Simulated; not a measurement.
Mulliken charges of CH₅AsOS (`O[AsH]CS`) from PBE/def2-TZVPP (PBE0-D4/def2-TZVP geometry).

| atom | x (Å) | y (Å) | z (Å) | charge (e) |
| --- | --- | --- | --- | --- |
| O1 | -1.648 | 1.098 | 0.189 | -0.394 |
| As2 | 0.126 | 1.155 | 0.471 | 0.299 |
| C3 | 0.473 | -0.767 | 0.197 | -0.246 |
| S4 | 0.428 | -1.182 | -1.559 | -0.185 |
| H5 | -1.827 | 1.441 | -0.690 | 0.185 |
| H6 | -0.022 | 1.039 | 1.990 | -0.033 |
| H7 | -0.339 | -1.328 | 0.659 | 0.146 |
| H8 | 1.416 | -1.068 | 0.656 | 0.124 |
| H9 | 1.480 | -0.435 | -1.931 | 0.103 |

Q: By hand: the dipole of these point charges (1 e Å = 4.8032 D).

A: Σ q r = (0.433, 0.181, 0.092) e Å, of length 0.478 e Å = 2.30 D.

Q: How does the dipole of the full density compare? (An estimate is asked.)

A: the program gave: (0.248, 0.096, 0.015) e Å, 1.28 D; the point charges give 1.80 times that, at 8° from its direction.

Point charges leave out the atoms' own dipoles, such as those of lone pairs, and Mulliken's split depends on the basis, so the two needn't agree.

Wall times of runs on this molecule (9 atoms): PBE0-D4/def2-TZVPP single point, 3.4 s; PBE0-D4/def2-TZVP relaxation, 47 s; PBE0-D4/def2-TZVP vibrational analysis, 2.4 min. They ran on 4 threads (processor not recorded). The program was a development build.
